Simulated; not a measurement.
Program: an electronic-structure code.

Input:

```yaml
crystal:
  periodic: [false, false, false]
  atoms:
    - { symbol: Si, position_ang: [-0.0863, 0.0675, -1.4788] }
    - { symbol: F, position_ang: [-0.1067, -1.6159, -0.3951] }
    - { symbol: H, position_ang: [1.2383, -0.4064, -1.8151] }
    - { symbol: H, position_ang: [-1.4828, -0.2717, -1.6491] }
    - { symbol: Cl, position_ang: [-0.0665, 1.8592, -2.5363] }
    - { symbol: H, position_ang: [0.2519, 0.0538, 1.3536] }
    - { symbol: "N", position_ang: [0.0861, 0.9977, 0.4176] }
    - { symbol: H, position_ang: [0.1752, -1.5493, 0.7726] }
    - { symbol: O, position_ang: [0.3365, -1.0774, 1.9416] }
    - { symbol: H, position_ang: [0.8895, 1.6084, 0.401] }
    - { symbol: H, position_ang: [-0.7349, 1.5563, 0.6005] }
    - { symbol: H, position_ang: [-0.5003, -1.2221, 2.3875] }
magnetization:
  spin_polarized: true
basis:
  gaussian: { orbitals: STO-3G }
hamiltonian:
  xc: pbe0
md:
  timestep: 0.5
  n_steps: 25
  ensemble: npt_langevin
  temperature: 100.0
  initial_velocities: maxwell_boltzmann
  seed: 817195
  pressure: 1.0
```

Command:

```bash
$ dft run input.yaml --threads 1 --pin off --max-ram 2048MiB --backend cpu --events-out ev --progress --plain --runs-dir out
```

Q: What does the program answer?

A: The program refused the input.

```
Error: invalid value for `basis.gaussian`: such a run doesn't read md.pressure; remove what it names
```

Cost: the PBE0/STO-3G dynamics run behind this (12 atoms in its input) lasted 0.03 s of wall time on one thread of Intel Xeon Platinum 8259CL (Skylake/Cascade Lake). The host was shared, and the program was a development build.
